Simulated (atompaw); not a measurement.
Scattering properties, PAW (atompaw) potential for Te

tellurium, PAW, made with atompaw 4.2.0.5 (PBEsol, scalar-relativistic). Core [Kr] 4d10, reference 5s2 5p2 (charge +2). Waves: 5s (bound): rc 1.55 bohr; 5s channel at -1.95 Ry: rc 1.55 bohr; 5p (bound): rc 1.90 bohr; 5p channel at 0.05 Ry: rc 1.90 bohr; 5d channel at 0.25 Ry: rc 1.90 bohr; 5d channel at 0.6 Ry: rc 1.90 bohr. Local part: ultrasoft scheme with l = 3 at 0 Ry, radius 1.85 bohr. Core correction: smooth core density matched at 1.15 bohr. Augmentation charge: gaussian compensation charge, radius 1.85 bohr; PAW radius 1.90 bohr; waves and projectors: custom rrkj vanderbiltortho.

The phase is arctan(r·u′/u) with u = r·R(r), unwrapped; energies in Ry, scanned from -4 to 5 Ry. A pole is an energy at which the radial function vanishes at the test radius. The pseudo phase is shifted by a multiple of π to meet the all-electron one at the reference energy, and phase errors are pseudo minus all-electron; the curves can meet again beyond the range given. Levels narrower than the energy grid can be missing from the lists of poles. n/a: not evaluated, since a narrow level or a reset projector energy made the automatic matching unsafe.

For each channel, where are the poles, and over which energies does the pseudopotential scatter like the atom?

```json
{"channel": "s", "radius (bohr)": "1.91", "reference energy (Ry)": "-2.41", "poles, all-electron": "1.79", "poles, pseudo": "1.77", "unbroken range about the reference energy with phases within 0.05 rad": "the whole range", "phase error 1 Ry above the reference energy (rad)": "+0.000"}
{"channel": "p", "radius (bohr)": "1.91", "reference energy (Ry)": "-1.64", "poles, all-electron": "3.86", "poles, pseudo": "4.04", "unbroken range about the reference energy with phases within 0.05 rad": "n/a", "phase error 1 Ry above the reference energy (rad)": "n/a"}
{"channel": "d", "radius (bohr)": "1.91", "reference energy (Ry)": "0.25", "poles, all-electron": "none", "poles, pseudo": "-3.43", "unbroken range about the reference energy with phases within 0.05 rad": "above -3.0", "phase error 1 Ry above the reference energy (rad)": "+0.000"}
```

Note: ghost states, extra bound levels that the all-electron valence spectrum of the same l lacks: s at -149.1 eV, d at -49.3 eV. A true bound ghost makes a file unfit for plane-wave use.

Phases in the d channel:

| E (Ry) | all-electron | pseudo |
| --- | --- | --- |
| -4.00 | 1.503 | 4.111 |
| -3.52 | 1.410 | 1.675 |
| -3.04 | 1.358 | 1.407 |
| -2.56 | 1.316 | 1.332 |
| -2.08 | 1.275 | 1.281 |
| -1.60 | 1.229 | 1.231 |
| -1.12 | 1.173 | 1.173 |
| -0.64 | 1.098 | 1.098 |
| -0.16 | 0.992 | 0.992 |
| 0.32 | 0.826 | 0.826 |
| 0.80 | 0.550 | 0.550 |
| 1.28 | 0.102 | 0.102 |
| 1.76 | -0.433 | -0.431 |
| 2.24 | -0.832 | -0.829 |
| 2.72 | -1.070 | -1.066 |
| 3.20 | -1.214 | -1.209 |
| 3.68 | -1.308 | -1.302 |
| 4.16 | -1.374 | -1.367 |
| 4.64 | -1.423 | -1.415 |

The atompaw run behind this took 1.5 s of wall time on one thread (processor not recorded).
